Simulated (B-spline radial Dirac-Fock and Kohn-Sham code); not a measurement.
## X-ray scattering factor of U

System: the free uranium atom in the configuration [Rn] 5f4 6d1 7s1 (an excited configuration).

The run's input, task.json:

```json
{"items": [{
  "Z": 92,
  "q": 0,
  "cfg": [[1, 0, 2], [2, 0, 2], [2, 1, 6], [3, 0, 2], [3, 1, 6], [3, 2, 10], [4, 0, 2], [4, 1, 6], [4, 2, 10], [4, 3, 14], [5, 0, 2], [5, 1, 6], [5, 2, 10], [5, 3, 4], [6, 0, 2], [6, 1, 6], [6, 2, 1], [7, 0, 1]],
  "A": 238,
  "rrms": 5.8571,
  "do": ["scatter"],
  "s": [0.0, 0.08, 0.1, 0.12, 0.15, 0.18, 0.22, 0.26, 0.32, 0.39, 0.47, 0.58, 0.7, 0.85, 1.04, 1.26, 1.54, 1.87, 2.27, 2.77, 3.37, 4.1, 4.99],
  "pz": [0, 0.1, 0.2, 0.3, 0.4, 0.5, 0.6, 0.8, 1.0, 1.2, 1.4, 1.6, 1.8, 2.0, 2.5, 3.0, 4.0, 5.0, 7.0, 10.0, 15.0, 20.0, 30.0, 40.0, 60.0, 100.0],
  "hv_scatter": [1000, 2000, 8047.8, 10000, 50000, 100000, 200000, 1000000]
}]}
```

Launch: `python xray_run.py task.json out`

These are calculated numbers from a B-spline atomic structure program; the model is Dirac-Fock orbitals of the configuration average with a finite nucleus. f₀ is the Fourier transform of the spherical electron density, S the Waller-Hartree incoherent function, and s = sin θ/λ.

```
s (Å⁻¹)      f₀       S
      0  92.000   0.000
   0.08  88.048   4.356
    0.1  86.371   5.764
   0.12  84.610   7.145
   0.15  81.883   9.157
   0.18  79.115  11.068
   0.22  75.452  13.459
   0.26  71.927  15.736
   0.32  67.050  18.990
   0.39  62.042  22.442
   0.47  57.080  25.910
   0.58  51.215  30.198
    0.7  45.762  34.517
   0.85  40.096  39.408
   1.04  34.364  44.739
   1.26  29.061  49.638
   1.54  23.673  54.493
   1.87  19.047  59.286
   2.27  15.609  64.323
   2.77  13.167  69.521
   3.37  10.951  74.086
    4.1   8.511  77.839
   4.99   6.391  80.990
```

f₀ starts at the number of electrons, 92, and has fallen to half at s ≈ 0.69 Å⁻¹. The sum of ⟨r²⟩ over the electrons is 105.0 bohr². It fixes the forward electron scattering factor, f_e(0) = (a₀/3)Σ⟨r²⟩ = 18.527 Å.
